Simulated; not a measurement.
Values are calculated unless marked as measured or tabulated.
All-electron atom: Rn I in [Rn]. Level of theory: non-relativistic Kohn-Sham, exchange-only B88, spin-polarised, spherical densities, point nucleus; relativity is left out, which matters for an element this heavy (a radial shooting solver on a logarithmic mesh with Libxc functionals).

X-ray form factor f0, the Fourier transform of the density (f0(0) = 86):

| sin(theta)/lambda (1/angstrom) | f0 (electrons) |
|---|---|
| 0.05 | 84.558 |
| 0.1 | 80.896 |
| 0.15 | 76.323 |
| 0.2 | 71.795 |
| 0.25 | 67.660 |
| 0.3 | 63.911 |
| 0.4 | 57.192 |
| 0.5 | 51.220 |
| 0.6 | 46.022 |
| 0.8 | 37.893 |
| 1 | 31.780 |
| 1.25 | 25.613 |
| 1.5 | 20.844 |
| 2 | 15.300 |

Cost: the run behind this took 0.41 s on one thread (processor not recorded).
